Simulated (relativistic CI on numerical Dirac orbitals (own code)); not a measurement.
# Energy levels of Rg LXXXVIII

Method of calculation: Dirac-Coulomb-Breit CI, KLI orbitals optimised for each configuration, a model potential for QED, unscaled Slater integrals (own radial code, finite nucleus).

Configurations in the expansion (outside the closed core [Ne]): 3s2.3p6.3d6, 3s2.3p5.3d7, 3s2.3p4.3d8, 3s.3p6.3d7, 3p6.3d8, 3s.3p5.3d8, 3s2.3p6.3d5.4s, 3s2.3p6.3d5.4p, 3s2.3p4.3d7.4s, 3s2.3p6.3d5.4d, 3s2.3p5.3d6.4s, 3s2.3p6.3d5.4f, 3s2.3p4.3d7.4p, 3s2.3p6.3d4.4s2, 3s2.3p5.3d6.4p, 3s2.3p4.3d7.4d, 3s2.3p6.3d4.4s.4p, 3s.3p5.3d7.4s, 3s2.3p6.3d5.5s, 3s2.3p5.3d5.4s2, 3s2.3p6.3d5.5p, 3s.3p6.3d6.4s, 3s2.3p6.3d5.5f, 3s.3p6.3d6.4p, 3p6.3d7.4s, 3s.3p6.3d5.4s2, 3s2.3p6.3d5.6s, 3s2.3p6.3d5.6p, 3p6.3d6.4s2. Levels of other configurations are missing.

The lowest level is 3s2.3p6.3d6 3F_4, with 43 % of that term; Hund's rules for 3s2.3p6.3d6 give 5D with J = 4, of which the calculation keeps J, while another term leads.

| No. | Configuration | Term | J | E (10³ cm⁻¹) | % | Next component (%) | Landé g | jj configuration (%) |
| --- | --- | --- | --- | --- | --- | --- | --- | --- |
| 1 | 3s2.3p6.3d6 | 3F | 4 | 0.0 | 43 | 22 5D | 1.182 | 3d5/2^2 (100) |
| 2 | 3s2.3p6.3d6 | 3P | 2 | 127.7 | 34 | 23 3D | 1.191 | 3d5/2^2 (100) |
| 3 | 3s2.3p6.3d6 | 3P | 0 | 426.2 | 60 | 32 1S |  | 3d5/2^2 (99) |
| 4 | 3s2.3p6.3d6 | 5D | 4 | 3717.4 | 47 | 23 3H | 1.167 | 3d3/2^3 3d5/2^3 (100) |
| 5 | 3s2.3p6.3d6 | 5D | 3 | 3729.3 | 50 | 32 3F | 1.268 | 3d3/2^3 3d5/2^3 (100) |
| 6 | 3s2.3p6.3d6 | 3H | 6 | 3788.1 | 62 | 38 1I | 1.073 | 3d3/2^3 3d5/2^3 (100) |
| 7 | 3s2.3p6.3d6 | 3G | 5 | 3804.8 | 63 | 37 3H | 1.109 | 3d3/2^3 3d5/2^3 (100) |
| 8 | 3s2.3p6.3d6 | 5D | 1 | 3807.2 | 37 | 32 3P | 1.164 | 3d3/2^3 3d5/2^3 (100) |
| 9 | 3s2.3p6.3d6 | 3F | 2 | 3931.7 | 46 | 29 3P | 0.998 | 3d3/2^3 3d5/2^3 (100) |
| 10 | 3s2.3p6.3d6 | 3D | 3 | 3947.5 | 35 | 24 1F | 1.055 | 3d3/2^3 3d5/2^3 (100) |
| 11 | 3s2.3p6.3d6 | 3P | 0 | 4062.8 | 49 | 45 1S |  | 3d3/2^3 3d5/2^3 (99) |
| 12 | 3s2.3p6.3d6 | 1G | 4 | 4144.8 | 52 | 25 3F | 1.034 | 3d3/2^3 3d5/2^3 (100) |
| 13 | 3s2.3p6.3d6 | 3F | 3 | 4176.5 | 60 | 34 1F | 1.038 | 3d3/2^3 3d5/2^3 (100) |
| 14 | 3s2.3p6.3d6 | 3P | 1 | 4187.1 | 77 | 18 3D | 1.289 | 3d3/2^3 3d5/2^3 (100) |
| 15 | 3s2.3p6.3d6 | 1D | 2 | 4190.8 | 34 | 26 3P | 1.097 | 3d3/2^3 3d5/2^3 (99) |
| 16 | 3s2.3p6.3d6 | 5D | 2 | 7519.0 | 66 | 19 3P | 1.383 | 3d3/2^2 3d5/2^4 (100) |
| 17 | 3s2.3p6.3d6 | 5D | 0 | 7553.4 | 68 | 29 1S |  | 3d3/2^2 3d5/2^4 (100) |
| 18 | 3s2.3p6.3d6 | 3H | 4 | 7564.3 | 42 | 32 3F | 1.091 | 3d3/2^2 3d5/2^4 (100) |
| 19 | 3s2.3p6.3d6 | 3H | 5 | 7610.5 | 63 | 37 3G | 1.065 | 3d3/2^2 3d5/2^4 (100) |
| 20 | 3s2.3p6.3d6 | 5D | 3 | 7614.0 | 40 | 18 3G | 1.186 | 3d3/2^2 3d5/2^4 (100) |
| 21 | 3s2.3p6.3d6 | 1I | 6 | 7629.4 | 62 | 38 3H | 1.034 | 3d3/2^2 3d5/2^4 (100) |
| 22 | 3s2.3p6.3d6 | 3F | 3 | 7732.2 | 42 | 34 3G | 0.977 | 3d3/2^2 3d5/2^4 (100) |
| 23 | 3s2.3p6.3d6 | 1G | 4 | 7751.9 | 47 | 42 3G | 1.013 | 3d3/2^2 3d5/2^4 (100) |
| 24 | 3s2.3p6.3d6 | 3D | 1 | 7752.0 | 51 | 36 3P | 0.960 | 3d3/2^2 3d5/2^4 (100) |
| 25 | 3s2.3p6.3d6 | 3F | 2 | 7793.4 | 35 | 30 3P | 1.031 | 3d3/2^2 3d5/2^4 (100) |
| 26 | 3s2.3p6.3d6 | 3F | 2 | 7971.8 | 62 | 23 3P | 0.893 | 3d3/2^2 3d5/2^4 (100) |
| 27 | 3s2.3p6.3d6 | 3F | 4 | 8035.1 | 63 | 32 1G | 1.139 | 3d3/2^2 3d5/2^4 (100) |
| 28 | 3s2.3p5.3d7 | 5G° | 6 | 8243.3 | 53 | 40 3H° | 1.215 | 3p3/2^3 3d5/2^3 (100) |
| 29 | 3s2.3p6.3d6 | 1D | 2 | 8266.4 | 68 | 15 3P | 1.031 | 3d3/2^2 3d5/2^4 (100) |
| 30 | 3s2.3p5.3d7 | 3G° | 5 | 8384.2 | 46 | 33 5F° | 1.196 | 3p3/2^3 3d5/2^3 (100) |
| 31 | 3s2.3p5.3d7 | 3P° | 0 | 8418.1 | 61 | 33 1S° |  | 3p3/2^3 3d5/2^3 (100) |
| 32 | 3s2.3p5.3d7 | 3D° | 3 | 8429.1 | 49 | 18 3F° | 1.206 | 3p3/2^3 3d5/2^3 (100) |
| 33 | 3s2.3p6.3d6 | 1S | 0 | 8536.5 | 74 | 25 3P |  | 3d3/2^2 3d5/2^4 (99) |
| 34 | 3s2.3p5.3d7 | 3P° | 2 | 8630.5 | 34 | 27 1D° | 1.232 | 3p3/2^3 3d5/2^3 (100) |
| 35 | 3s2.3p5.3d7 | 3F° | 4 | 8637.2 | 56 | 21 5D° | 1.227 | 3p3/2^3 3d5/2^3 (99) |
| 36 | 3s2.3p5.3d7 | 3P° | 2 | 8796.5 | 34 | 23 1D° | 1.193 | 3p3/2^3 3d5/2^3 (100) |
| 37 | 3s2.3p5.3d7 | 3F° | 4 | 8863.3 | 43 | 19 5D° | 1.177 | 3p3/2^3 3d5/2^3 (100) |
| 38 | 3s2.3p5.3d7 | 3D° | 3 | 8897.8 | 50 | 16 1F° | 1.191 | 3p3/2^3 3d5/2^3 (100) |
| 39 | 3s2.3p5.3d7 | 3D° | 3 | 9045.5 | 40 | 20 1F° | 1.209 | 3p3/2^3 3d5/2^3 (100) |
| 40 | 3s2.3p5.3d7 | 1P° | 1 | 9070.8 | 31 | 25 3D° | 1.199 | 3p3/2^3 3d5/2^3 (100) |
| 41 | 3s2.3p5.3d7 | 3P° | 1 | 9254.2 | 33 | 29 1P° | 1.125 | 3p3/2^3 3d5/2^3 (99) |
| 42 | 3s2.3p6.3d6 | 3P | 1 | 11394.2 | 54 | 46 5D | 1.474 | 3d3/2 3d5/2^5 (100) |
| 43 | 3s2.3p6.3d6 | 1G | 4 | 11522.3 | 31 | 25 3F | 1.016 | 3d3/2 3d5/2^5 (100) |
| 44 | 3s2.3p6.3d6 | 1D | 2 | 11619.6 | 25 | 24 3P | 1.139 | 3d3/2 3d5/2^5 (100) |
| 45 | 3s2.3p6.3d6 | 3F | 3 | 11653.4 | 35 | 21 1F | 1.048 | 3d3/2 3d5/2^5 (100) |
| 46 | 3s2.3p5.3d7 | 5G° | 5 | 12056.7 | 57 | 16 5F° | 1.207 | 3p3/2^3 3d3/2^3 3d5/2^4 (100) |
| 47 | 3s2.3p5.3d7 | 5G° | 6 | 12094.5 | 36 | 34 3H° | 1.153 | 3p3/2^3 3d3/2^3 3d5/2^4 (100) |
| 48 | 3s2.3p5.3d7 | 5F° | 4 | 12182.7 | 29 | 23 3G° | 1.176 | 3p3/2^3 3d3/2^3 3d5/2^4 (100) |
| 49 | 3s2.3p5.3d7 | 5D° | 3 | 12250.4 | 21 | 18 3D° | 1.141 | 3p3/2^3 3d3/2^3 3d5/2^4 (100) |
| 50 | 3s2.3p5.3d7 | 3D° | 2 | 12253.2 | 37 | 21 5D° | 1.249 | 3p3/2^3 3d3/2^3 3d5/2^4 (100) |
| 51 | 3s2.3p5.3d7 | 3I° | 7 | 12269.7 | 100 |  | 1.113 | 3p3/2^3 3d3/2^3 3d5/2^4 (100) |
| 52 | 3s2.3p5.3d7 | 5D° | 4 | 12294.4 | 46 | 23 3G° | 1.263 | 3p3/2^3 3d3/2^3 3d5/2^4 (100) |
| 53 | 3s2.3p5.3d7 | 3P° | 1 | 12305.7 | 56 | 20 5D° | 1.499 | 3p3/2^3 3d3/2^3 3d5/2^4 (100) |
| 54 | 3s2.3p5.3d7 | 5S° | 2 | 12380.6 | 26 | 21 3F° | 1.288 | 3p3/2^3 3d3/2^3 3d5/2^4 (100) |
| 55 | 3s2.3p5.3d7 | 3F° | 4 | 12391.0 | 32 | 16 3G° | 1.165 | 3p3/2^3 3d3/2^3 3d5/2^4 (100) |
| 56 | 3s2.3p5.3d7 | 3H° | 5 | 12402.0 | 39 | 38 3G° | 1.118 | 3p3/2^3 3d3/2^3 3d5/2^4 (100) |
| 57 | 3s2.3p5.3d7 | 3D° | 3 | 12445.6 | 28 | 21 5D° | 1.331 | 3p3/2^3 3d3/2^3 3d5/2^4 (100) |
| 58 | 3s2.3p5.3d7 | 3D° | 3 | 12457.6 | 38 | 35 3F° | 1.103 | 3p3/2^3 3d3/2^3 3d5/2^4 (100) |
| 59 | 3s2.3p5.3d7 | 3G° | 5 | 12460.7 | 55 | 28 1H° | 1.098 | 3p3/2^3 3d3/2^3 3d5/2^4 (100) |
| 60 | 3s2.3p5.3d7 | 3H° | 6 | 12472.2 | 61 | 34 1I° | 1.087 | 3p3/2^3 3d3/2^3 3d5/2^4 (100) |
| 61 | 3s2.3p5.3d7 | 1G° | 4 | 12476.8 | 42 | 27 3G° | 1.072 | 3p3/2^3 3d3/2^3 3d5/2^4 (100) |
| 62 | 3s2.3p5.3d7 | 3F° | 2 | 12574.4 | 42 | 19 3D° | 0.947 | 3p3/2^3 3d3/2^3 3d5/2^4 (100) |
| 63 | 3s2.3p5.3d7 | 3D° | 1 | 12600.9 | 52 | 21 1P° | 0.751 | 3p3/2^3 3d3/2^3 3d5/2^4 (99) |
| 64 | 3s2.3p5.3d7 | 3D° | 2 | 12715.3 | 45 | 17 3F° | 1.057 | 3p3/2^3 3d3/2^3 3d5/2^4 (100) |
| 65 | 3s2.3p5.3d7 | 3P° | 0 | 12753.7 | 62 | 37 5D° |  | 3p3/2^3 3d3/2^3 3d5/2^4 (99) |
| 66 | 3s2.3p5.3d7 | 3G° | 3 | 12753.8 | 27 | 19 3D° | 1.114 | 3p3/2^3 3d3/2^3 3d5/2^4 (99) |
| 67 | 3s2.3p5.3d7 | 3D° | 2 | 12782.9 | 23 | 21 3P° | 1.291 | 3p3/2^3 3d3/2^3 3d5/2^4 (99) |
| 68 | 3s2.3p5.3d7 | 3F° | 3 | 12785.4 | 43 | 24 3G° | 1.092 | 3p3/2^3 3d3/2^3 3d5/2^4 (100) |
| 69 | 3s2.3p5.3d7 | 3G° | 5 | 12814.2 | 42 | 35 1H° | 1.066 | 3p3/2^3 3d3/2^3 3d5/2^4 (100) |
| 70 | 3s2.3p5.3d7 | 3F° | 4 | 12826.3 | 48 | 23 3G° | 1.109 | 3p3/2^3 3d3/2^3 3d5/2^4 (100) |

Energies count from the lowest computed level; ° marks odd parity. Filled j subshells are mostly left out of the jj labels.

The mean weight of the leading LS term, summed over parents, in these 70 levels is 47 %, and that of the leading jj configuration (from the same eigenvectors) 100 %, so jj coupling describes them better and the LS labels are nominal.

At this charge energies of transitions that change n are usually good to better than 1 %, and those within a shell (Δn = 0) to a few per cent.

LS names give the leading component of a level, which can be under half, so a name can repeat, a term be missing and a line seem to break the LS rules.

Run time: the run behind this took 15 s (wall time) on one thread (processor not recorded).
